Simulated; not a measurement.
Molecule: C₄H₅, charge -1, multiplicity 1. 
Geometry from a B3LYP-D3(BJ)/def2-TZVP optimisation:
SMILES: CC1=[C-]C1
```xyz
9

C      1.5495     0.0354    -0.0367
C      0.0727     0.1177     0.0645
C     -0.9617     0.8044     0.4943
C     -1.1370    -0.6131    -0.3081
H      1.9483    -0.8701     0.4449
H      1.8923     0.0011    -1.0818
H      2.0225     0.9041     0.4417
H     -1.4732    -1.5016     0.2451
H     -1.5311    -0.6003    -1.3343
```
Charge -1, spin multiplicity 1.

Basis-set convergence of Hartree-Fock and CCSD correlation energies (hartree) with the program. Valence correlation only, unless marked. No spin-orbit coupling. Non-relativistic.

```tsv
basis	functions	E(HF)	E(corr, CCSD)
aug-cc-pVDZ	137	-154.24932	-0.61067
aug-cc-pVTZ	299	___	___
```

Question: What belongs in the gaps?

Answer: 
- aug-cc-pVTZ, E(HF): -154.28464
- aug-cc-pVTZ, E(corr, CCSD): -0.70694
